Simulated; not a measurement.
Problem. Predict a relaxed structure of (H2Al-mu-Et)2 (C₄H₁₄Al₂), charge 0, singlet, at PBE0-D4/def2-SVP.

Solution. 
```tsv
atom	x (Å)	y (Å)	z (Å)
Al1	-0.913	0.961	0.639
Al2	0.490	-0.376	-0.990
C3	1.247	0.815	0.622
C4	2.376	1.458	-0.198
C5	-1.567	-0.754	-0.473
C6	-1.782	-2.008	0.379
H7	-1.342	0.615	2.127
H8	-1.299	2.308	-0.110
H9	1.219	-1.777	-0.836
H10	0.499	0.479	-2.330
H11	0.954	1.575	1.380
H12	1.635	-0.006	1.251
H13	2.825	0.754	-0.922
H14	3.198	1.805	0.448
H15	2.006	2.315	-0.780
H16	-2.489	-0.133	-0.473
H17	-1.551	-1.024	-1.550
H18	-1.906	-1.753	1.442
H19	-2.677	-2.568	0.065
H20	-0.922	-2.690	0.309
```
 This is one stationary point.

Another isomer (singlet) lies 1.86 eV lower at PBE0-D4/def2-TZVP; other spin states weren't run for this one.

The PBE0-D4/def2-SVP relaxation behind this (20 atoms in its input) took 43 s (wall time) on 4 threads of Arm Neoverse V2. The host was shared with other jobs. The program was a development build.
